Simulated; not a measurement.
The numbers below are computed, except where a source is named.
These are the eigenvalues of the occupied orbitals of an atom or ion with whole-number occupations (hartree). Level of theory: scalar-relativistic Kohn-Sham, SCAN, spin-polarised, spherical densities, finite nucleus; meta-GGA in the generalised Kohn-Sham scheme; Fermi nuclear charge, rms radius of each element as measured or else 0.836 A^(1/3) + 0.57 fm (a radial shooting solver on a logarithmic mesh with Libxc functionals).

| orbital | eigenvalue |
|---|---|
| 1s down | -6412.231 |
| 1s up | -6412.231 |
| 2s up | -1289.487 |
| 2s down | -1289.485 |
| 2p up | -994.9533 |
| 2p down | -994.9510 |
| 3s up | -347.7893 |
| 3s down | -347.7679 |
| 3p up | -268.5587 |
| 3p down | -268.5323 |
| 3d up | -216.4747 |
| 3d down | -216.4492 |
| 4s up | -102.5014 |
| 4s down | -102.4827 |
| 4p up | -76.76307 |
| 4p down | -76.74743 |
| 4d up | -56.83000 |
| 4d down | -56.81033 |
| 4f up | -37.82324 |
| 4f down | -37.79136 |
| 5s up | -30.66486 |
| 5s down | -30.55141 |
| 5p up | -22.19834 |
| 5p down | -22.05586 |
| 5d up | -14.99042 |
| 5d down | -14.84944 |
| 6s up | -10.16784 |
| 6s down | -10.13744 |
| 5f up | -8.27414 |
| 5f down | -8.15734 |
| 6p up | -7.73350 |
| 6p down | -7.72147 |

Which element is it, and in what charge state? The configuration may be excited. Open shells, if any, are filled with parallel spins first.

Answer. Z = 108, hassium, charge +11: Hs11+ in [Rn] 5f11. The list shows which subshells hold electrons but not how many an open one holds; the 1s level, -6412.2 hartree, gives Z - s = 113.2 by -(Z - s)^2/2, which with screening and relativity narrows Z to a few neighbours, and the depths of the outer levels then fix element, charge and occupations together.

Timing: the run behind this took 0.41 s (wall time) on one thread (processor not recorded).
